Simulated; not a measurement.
Sb+, configuration [Kr] 4d10 5s2 5p2.

Method: scalar-relativistic Kohn-Sham, exchange-only r2SCAN, spin-polarised, spherical densities, finite nucleus; open shells are filled with parallel spins first (spin-orbit coupling, left out, can overturn this in heavy ions); meta-GGA in the generalised Kohn-Sham scheme; Fermi nuclear charge, rms radius 4.6802 fm; computed with a radial shooting solver on a logarithmic mesh with Libxc functionals.

Energy parts (Ry):
total: -12958.37871
kinetic: 13558.06531
electron-nucleus: -31318.37055
Hartree: 5137.45675
exchange: -335.53022

Orbitals (lengths in bohr, moments of r in powers of bohr; r(90%) holds 90 % of the orbital's charge):
orbital  occ.  eigenvalue (Ry)   <1/r>  r(90%)
1s up       1        -2232.068   54.32  0.0511
1s down     1        -2232.062   54.32  0.0511
2s down     1        -341.3485   12.43   0.189
2s up       1        -341.3483   12.43   0.189
2p up       3        -306.2676   11.92   0.174
2p down     3        -306.2647   11.92   0.174
3s up       1        -67.86914   4.439   0.485
3s down     1        -67.86637   4.439   0.485
3p up       3        -56.34041   4.217   0.493
3p down     3        -56.33668   4.217   0.493
3d up       5        -38.77845   3.976   0.480
3d down     5        -38.77485   3.976   0.480
4s up       1        -11.81773   1.748    1.14
4s down     1        -11.80899   1.747    1.15
4p up       3         -8.26436   1.594    1.25
4p down     3         -8.25662   1.593    1.25
4d up       5         -3.07849   1.292    1.59
4d down     5         -3.06045   1.298    1.57
5s up       1         -1.54984  0.5793    3.25
5s down     1         -1.36040  0.5970    3.18
5p up       2         -0.90266  0.4731    3.95
5p down     0         -0.68020  0.4902    3.82

The highest occupied level is 5p up at -12.281 eV. Spin moment in Bohr magnetons: 2.

Run on one thread of a shared host, so times are rough (Arm Neoverse V2): 0.21 s of CPU time, 0.21 s wall, 13 iterations on 2360 mesh points.
